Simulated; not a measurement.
Cost and result up the ladder for trans-Ru(SnCl3)2(CO)4 (Sn2RuC4Cl6O4) (17 atoms). Total charge 0; singlet. Geometry: PBE-D4/def2-SVP.

Cartesian coordinates in Å:
```
C -1.760 0.052 -0.852
C 1.757 -0.055 0.854
C -0.852 -0.090 1.758
C 0.848 0.093 -1.759
Cl -0.648 3.601 -1.984
Cl -1.508 3.547 1.723
Cl 2.126 3.595 0.621
Cl 0.769 -3.601 1.944
Cl -2.143 -3.604 -0.506
Cl 1.425 -3.537 -1.803
O -2.793 0.086 -1.352
O 2.788 -0.090 1.358
O -1.353 -0.146 2.789
O 1.344 0.150 -2.793
Ru -0.001 0.000 0.000
Sn -0.002 2.671 0.107
Sn 0.005 -2.671 -0.106
```

The program on 2 threads of AMD EPYC 7R13 on a shared host and a share (18 GiB) of an NVIDIA H100 80GB HBM3. Times are rough, and most runs start from the orbitals of an earlier one. PBE0-D4/def2-TZVP serves as the yardstick here, not as an exact answer. Differences are given only for rows in sets of like size (and for xTB, whose basis is part of the method), since another set adds its own error. Binding counts from free atoms at the same level (C triplet, Cl doublet, O triplet, Ru quintet, Sn triplet; other spins of the atoms weren't run), without zero-point energy or a counterpoise term.

In the def2 sets Ru, Sn take a core potential; there is no spin–orbit coupling. Correlated methods freeze 46 core orbitals; core or outer-core shells of Ru, Sn are correlated, in sets that lack core-valence functions. The rows differ in basis, and correlated rows in double-zeta sets carry the largest basis error. Single mean-field runs in def2-TZVP are fitted with def2-universal-jkfit. No other spin state of charge 0 was run.

Correlated methods converge slowly with the basis, most of all in double-zeta sets.

```
                         level  functions  wall time
               PBE-D4/def2-SVP        303      2.4 s
                  MP2/def2-SVP        303      2.7 s
         LDA (SPW92)/def2-TZVP        610      2.9 s
             PBE0-D4/def2-TZVP        610      3.3 s
              PBE0-D4/def2-SVP        303      3.5 s
           r2SCAN-D4/def2-TZVP        610      4.5 s
PBE-D4/def2-TZVP (with forces)        610      4.7 s
              RPA@PBE/def2-SVP        303        5 s
```

(1) Estimate what each level gives for the binding energy per atom (eV).

## Answers

(1) 
```
                         level  binding energy per atom (eV)  difference from PBE0-D4/def2-TZVP (eV)                         remarks
               PBE-D4/def2-SVP                          4.87                                       –                               –
                  MP2/def2-SVP                          4.59                                       –  test for broken spin undecided
         LDA (SPW92)/def2-TZVP                          5.47                                    0.91                               –
             PBE0-D4/def2-TZVP                          4.55                                    0.00                               –
              PBE0-D4/def2-SVP                          4.59                                       –                               –
           r2SCAN-D4/def2-TZVP                          4.61                                    0.06                               –
PBE-D4/def2-TZVP (with forces)                          4.81                                    0.26                               –
              RPA@PBE/def2-SVP                          3.96                                       –                               –
```
